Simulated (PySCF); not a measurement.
Someone meant to run BHANDHLYP/def2-TZVP (PySCF) on H$_{4}$Sn, charge -1, doublet, at the geometry of the source list (a state made from the parent by changing its charge; the spin is typed, not shown lowest) (core potentials on Sn) (in this run its highest filled SCF level lies above zero, so its values depend strongly on the basis, on diffuse functions most of all).

The PySCF input:
```python
from pyscf import gto, scf, dft

mol = gto.M(
    atom='''
Sn   -0.00010000    0.00460000    0.00260000
H    -1.08130000    1.12440000   -0.48170000
H     0.21080000   -1.08980000   -1.19170000
H    -0.56260000   -0.76790000    1.33380000
H     1.43330000    0.72860000    0.33700000
''',
    basis='def2-tzvp',
    ecp={'Sn': 'def2-tzvp'},
    charge=-1,
    spin=1,
    verbose=4,
)

mf = dft.UKS(mol)
mf = mf.define_xc_('0.5*HF + 0.5*B88, LYP', xctype='GGA')
mf.kernel()
```

It wrote (shortened):

```
cycle= 29 E= -207.351618121189  delta_E= -0.000879  |g|= 0.022  |ddm|= 7.93

cycle= 30 E= -207.349632910618  delta_E= 0.00199  |g|= 0.0319  |ddm|= 7.35

cycle= 31 E= -207.350439273596  delta_E= -0.000806  |g|= 0.0268  |ddm|= 2.01

cycle= 32 E= -207.351000646187  delta_E= -0.000561  |g|= 0.0246  |ddm|=    8

cycle= 33 E= -207.350885744655  delta_E= 0.000115  |g|= 0.0245  |ddm|= 2.45

cycle= 34 E= -207.350924528291  delta_E= -3.88e-05  |g|= 0.0244  |ddm|= 0.213

cycle= 35 E= -207.350927907726  delta_E= -3.38e-06  |g|= 0.0248  |ddm|=  2.2

cycle= 36 E= -207.350866010253  delta_E= 6.19e-05  |g|= 0.0256  |ddm|= 7.67

cycle= 37 E= -207.350589998424  delta_E= 0.000276  |g|= 0.0266  |ddm|= 7.09

cycle= 38 E= -207.350564934212  delta_E= 2.51e-05  |g|= 0.0263  |ddm|= 7.37

cycle= 39 E= -207.352612519859  delta_E= -0.00205  |g|= 0.0158  |ddm|=  3.9

cycle= 40 E= -207.351332357362  delta_E= 0.00128  |g|= 0.0235  |ddm|= 7.66

cycle= 41 E= -207.35019274625  delta_E= 0.00114  |g|= 0.0278  |ddm|=  7.4

cycle= 42 E= -207.351112482642  delta_E= -0.00092  |g|= 0.0234  |ddm|= 7.75

cycle= 43 E= -207.35206340956  delta_E= -0.000951  |g|= 0.0186  |ddm|= 5.41

cycle= 44 E= -207.349842177076  delta_E= 0.00222  |g|= 0.0301  |ddm|= 7.62

cycle= 45 E= -207.350733071715  delta_E= -0.000891  |g|= 0.0252  |ddm|= 4.09

cycle= 46 E= -207.35061157349  delta_E= 0.000121  |g|= 0.0265  |ddm|= 5.84

cycle= 47 E= -207.351659199179  delta_E= -0.00105  |g|= 0.0216  |ddm|= 3.14

cycle= 48 E= -207.351906521621  delta_E= -0.000247  |g|= 0.0219  |ddm|= 8.15

cycle= 49 E= -207.351859729081  delta_E= 4.68e-05  |g|= 0.0204  |ddm|= 2.85

cycle= 50 E= -207.349396313724  delta_E= 0.00246  |g|= 0.0319  |ddm|= 5.88
SCF not converged.
SCF energy = -207.349396313724 after 50 cycles  <S^2> = 0.75011951  2S+1 = 2.0001195
```

**Question.** Find the mistake and give the fix.

**Answer.** The hybrid was given through define_xc_ with an HF term. The run doesn't converge: `SCF not converged.`. Mend: mf.xc = 'bhandhlyp'.
```diff
 mf = dft.UKS(mol)
-mf = mf.define_xc_('0.5*HF + 0.5*B88, LYP', xctype='GGA')
+mf.xc = 'bhandhlyp'
 mf.kernel()
```
The mended run converges to -216.50027 Eh.
